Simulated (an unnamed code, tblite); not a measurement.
Removing and adding an electron: CH30Si21, an alloyed nanocrystal cut from the lattice of silicon (1 C, side). The state is a singlet with charge 0. Geometry: PBE-D4/def2-SVP. The unnamed code, gas phase; energy differences of separate SCF runs; the oxidised species was run as a doublet alone; the reduced species was run as a doublet alone.

Cartesian coordinates in Å:
```
C 0.829 1.314 -3.346
Si 3.073 2.453 1.186
Si -1.937 -0.333 -4.856
Si -2.409 2.250 -2.156
Si 0.038 0.453 -0.044
Si -2.987 -1.488 -1.319
Si -0.447 3.164 2.604
Si 2.196 1.407 4.779
Si -0.814 -0.569 3.497
Si 0.517 -2.178 -2.773
Si -0.314 -3.261 0.804
Si 2.728 -1.262 2.066
Si -0.971 1.603 -3.912
Si 0.776 2.562 0.689
Si 1.172 -0.037 -2.043
Si 3.438 0.837 2.859
Si -1.782 -2.055 -3.261
Si -2.261 0.593 -0.497
Si 0.428 -1.175 1.597
Si -2.615 -3.142 0.316
Si -0.101 1.536 4.271
Si 0.927 -3.801 -1.121
H 1.435 1.079 -4.250
H 1.218 2.275 -2.944
H 3.842 2.085 -0.059
H 3.566 3.798 1.660
H -1.201 -0.744 -6.108
H -3.370 -0.036 -5.225
H -2.016 3.588 -1.579
H -3.811 2.366 -2.703
H -4.458 -1.417 -1.661
H -0.005 4.514 3.113
H -1.914 3.246 2.261
H 2.676 2.735 5.312
H 2.415 0.366 5.849
H -2.276 -0.528 3.129
H -0.631 -1.604 4.580
H 1.254 -2.535 -4.046
H -0.069 -4.294 1.881
H 3.472 -1.617 0.803
H 3.004 -2.333 3.094
H -0.977 2.694 -4.959
H 0.546 3.569 -0.416
H 2.651 -0.058 -1.733
H 4.908 0.793 3.209
H -2.292 -3.376 -3.790
H -3.025 0.950 0.756
H -3.378 -2.815 1.576
H -3.099 -4.480 -0.191
H -0.864 1.916 5.519
H 2.395 -3.854 -0.776
H 0.519 -5.156 -1.645
```

The xTB rows come from tblite. Single mean-field runs in def2-SVP are fitted with def2-universal-jkfit. HOMO above LUMO, or a gap near zero within one spin, warns that the state may not be the lowest or that an electron is smeared out.

```tsv
level	−HOMO (eV)	vertical IE (eV)	−LUMO (eV)	vertical EA (eV)	HOMO–LUMO gap (eV)	IE − EA (eV)	remarks
GFN1-xTB	11.16	12.36	8.45	7.10	2.71	5.26	–
GFN2-xTB	8.83	10.15	5.96	4.56	2.87	5.59	–
PBE-D4/def2-SVP	6.17	7.72	2.09	0.81	4.09	6.92	HOMO above zero (-1 doublet), gap within one spin near zero (+1 doublet)
revPBE-D4/def2-SVP	6.16	7.81	2.04	0.88	4.11	6.92	HOMO above zero (-1 doublet), gap within one spin near zero (+1 doublet)
PBE0-D4/def2-SVP	7.14	8.21	1.45	0.60	5.69	7.61	HOMO above zero (-1 doublet)
```

Relaxing the oxidised species (PBE-D4/def2-SVP) changes its energy by -0.22 eV at PBE-D4/def2-SVP, so the adiabatic ionisation energy to this nearest minimum is 7.50 eV. At PBE0-D4/def2-SVP it is 7.81 eV.     A HOMO above zero means that the electron is unbound at that level or that self-interaction error raises the level; the energy of removing that electron tells which. Raw xTB energy differences between charge states are shifted by several eV; the methods need an empirical correction for them. Sets without diffuse functions give affinities that are too small.

Wall times with 52 atoms in the input: revPBE-D4/def2-SVP single point in the unnamed code (3 runs), 7 to 11 s each on one NVIDIA H100 GPU, with 2 threads; PBE-D4/def2-SVP single point in the unnamed code (4 runs), 7 to 11 s each on one NVIDIA H100 GPU, with 2 threads; PBE0-D4/def2-SVP single point in the unnamed code (3 runs), 8.5 to 26 s each on one NVIDIA H100 GPU, with 2 threads. They ran on 2 threads of AMD EPYC 7R13, plus one NVIDIA H100 GPU. The hosts and some GPUs were shared, and the unnamed code was a development build.
